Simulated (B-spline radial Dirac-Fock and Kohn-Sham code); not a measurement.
# Compton profile of Np⁷⁶⁺

System: the Np⁷⁶⁺ ion, [Ne] 3s2 3p5.

Model: the impulse approximation on configuration-average Dirac-Fock orbitals. Program: a radial B-spline solver. pz is in atomic units of momentum; subshell profiles are per electron, for a selection of subshells; open shells are spread over both j values by their weights.

```
 pz   J total   J 2s1/2   J 2p1/2   J 3s1/2   J 3p3/2
  5    0.3800    0.0241    0.0124    0.0372    0.0326
  7    0.3457    0.0226    0.0124    0.0270    0.0303
 10    0.2843    0.0196    0.0123    0.0143    0.0240
 15    0.1902    0.0140    0.0118   0.00543    0.0113
 20    0.1320   0.00895    0.0108   0.00468   0.00397
 30   0.07790   0.00283   0.00794   0.00283   0.00181
 40   0.04738  0.000948   0.00507  0.000790   0.00150
 60   0.01846  0.000631   0.00176  0.000156  0.000447
100  0.004675  0.000349  0.000247  9.94e-05  3.36e-05
```

**Question.** What is the peak value J(0), and which subshell contributes most to it?

**Answer.** J(0) = 0.4187. The 3p3/2 subshell gives the largest part, 27 %.

Mean momentum ⟨p⟩ by subshell (a.u.): 1s1/2 114, 2s1/2 40.9, 2p1/2 52.8, 2p3/2 42.4, 3s1/2 21.9, 3p1/2 25.8, 3p3/2 22.8.

Values without a named source are computed, but for edge energies of neutral atoms, which are taken from tables.
